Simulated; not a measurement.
Values are calculated unless marked as measured or tabulated.
Dispersion coefficients C6 (hartree bohr^6) between ground-configuration atoms and ions, from the Casimir-Polder integral (3/pi) of alpha_A(iw) alpha_B(iw). Code: a radial shooting solver on a logarithmic mesh with Libxc functionals. Model: scalar-relativistic Kohn-Sham, exchange-only LDA, spin-polarised, spherical densities, finite nucleus; open shells are filled with parallel spins first (spin-orbit coupling, left out, can overturn this in heavy ions); Fermi nuclear charge, rms radius of each element as measured or else 0.836 A^(1/3) + 0.57 fm. Response by self-consistent Sternheimer equations with the Hartree and adiabatic exchange-only LDA kernel, the relativistic mass of each level held fixed and spin-orbit coupling left out. For heavy and open-shell atoms this level of theory can miss by tens of per cent.

\begin{tabular}{lrrrrrrrr}
C6 & Mo & Lu & Cf & Ho+ & Si & Rn & Hg & W \\ \hline
Mo & 813.8 &  &  &  &  &  &  &  \\
Lu & 1232 & 1981 &  &  &  &  &  &  \\
Cf & 1251 & 1931 & 1948 &  &  &  &  &  \\
Ho+ & 658.4 & 1006 & 1019 & 535.6 &  &  &  &  \\
Si & 567.3 & 847.2 & 864.0 & 455.6 & 400.0 &  &  &  \\
Rn & 589.9 & 842.7 & 872.7 & 469.5 & 419.0 & 477.7 &  &  \\
Hg & 518.0 & 748.2 & 772.8 & 414.4 & 365.8 & 411.2 & 355.7 &  \\
W & 872.5 & 1309 & 1333 & 703.8 & 610.9 & 642.7 & 562.6 & 938.0 \\
\end{tabular}

Static polarisabilities (bohr^3): Mo ([Kr] 4d5 5s1) 76.18, Lu ([Xe] 4f14 5d1 6s2) 229.6, Cf ([Rn] 5f10 7s2) 132.2, Ho+ ([Xe] 4f11 6s1) 65.78, Si ([Ne] 3s2 3p2) 47.41, Rn ([Rn]) 38.18, Hg ([Hg]) 36.20, W ([Xe] 4f14 5d4 6s2) 76.83. The combination rule 2 Ca Cb / ((alpha_b/alpha_a) Ca + (alpha_a/alpha_b) Cb) gives 369.0 for Si-Hg, against 365.8 from the integral.

Time and hardware: 8 timed runs behind this took 0.42 to 5.8 s of wall time each (median 1.7 s), on one thread (processor not recorded).
